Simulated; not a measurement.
The numbers below are computed, except where a source is named.
All-electron atom: Fm25+ in [Xe] 4f14 5d7. Code: a radial shooting solver on a logarithmic mesh with Libxc functionals. Model: non-relativistic Kohn-Sham, LDA (Slater exchange, Perdew-Wang correlation), spin-unpolarised, spherical densities, point nucleus; relativity is left out, which matters for an element this heavy.

Unscreened Slater integrals over Kohn-Sham orbitals (eV).

integral    value
F0(5d,5d)  36.437
F2(5d,5d)  19.397
F4(5d,5d)  13.425
F0(5d,5p)  37.205
F2(5d,5p)  19.894
G1(5d,5p)  25.256
G3(5d,5p)  16.178
F0(5d,5s)  37.567
G2(5d,5s)  19.736
F0(5d,4f)  45.630
F2(5d,4f)  13.425
F4(5d,4f)  6.7348
G1(5d,4f)  3.7344
G3(5d,4f)  4.0429
G5(5d,4f)  3.4393
F0(5p,5p)  38.050
F2(5p,5p)  20.562
F0(5p,5s)  38.445
G1(5p,5s)  26.688
F0(5p,4f)  47.102
F2(5p,4f)  14.430
G2(5p,4f)  3.9896
G4(5p,4f)  3.8351
F0(5s,5s)  38.858
F0(5s,4f)  47.848
G3(5s,4f)  4.0538
F0(4f,4f)  83.098
F2(4f,4f)  43.652
F4(4f,4f)  28.387
F6(4f,4f)  20.735

Derived for the open shells (J is the average intra-shell exchange parameter used in DFT+U). 5d: Racah B = F2/49 - 5 F4/441 = 0.2436 eV, C = 35 F4/441 = 1.065 eV, C/B = 4.37, F4/F2 = 0.692, J = (F2 + F4)/14 = 2.344 eV.

Timing: the run behind this took 0.11 s (wall time) on one thread (processor not recorded).
